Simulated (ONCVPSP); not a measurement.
## LDA (Perdew-Zunger) ONCV dataset for Ga (Z = 31), scalar-relativistic all-electron reference.

gallium (Ga), optimised norm-conserving Vanderbilt (ONCV), made with ONCVPSP 4.0.1 (LDA (Perdew-Zunger), scalar-relativistic). Core [Ar], reference 3d10 4s2 4p1. Waves: 4s: rc 1.85 bohr, ncon 4, nbas 7, qcut 3.7 1/bohr, 1 projector; 4p: rc 1.90 bohr, ncon 4, nbas 7, qcut 4.4 1/bohr, 3 projectors, debl 3.2 Ha; 3d: rc 1.35 bohr, ncon 4, nbas 9, qcut 11.6 1/bohr, 1 projector. Local part: polynomial inside 1.00 bohr (lpopt 5, dvloc0 0 Ha). Core correction: Teter function, fcfact 2.25, rcfact 1.15.

All-electron outer shells of the reference configuration (LDA (Perdew-Zunger), scalar-relativistic, ld1.x):

```csv
shell,level (eV),outermost node (bohr),outermost maximum (bohr)
3s,-147.43,0.27,0.56
3p,-98.65,0.24,0.56
3d,-19.40,–,0.53
4s,-9.17,0.81,1.87
4p,-2.74,0.87,2.53
```

Problem. Estimate the cutoffs (Ha) at which the residual kinetic energy of the hardest occupied pseudo-wave falls to 1 and 0.1 mHa per electron.

Solution. 56 Ha and 62 Ha.

Problem. Does the potential have ghost states?

Solution. Ghosts flagged at negative energy: s at -92.5 eV; GHOST(+) flagged for p at 223.1 eV. A true bound ghost makes a file unfit for plane-wave use.

Problem. Which valence shell sets the plane-wave cutoff?

Solution. 3d: 56 Ha for 1 mHa per electron, against 8 Ha for 4s.

Its largest configuration-test error is +3.2 meV (3d10 4s1 4p0). 2 of 4 tests not solved or not reliable.

Run time: the ONCVPSP run behind this needed 2.4 s on one thread (processor not recorded).
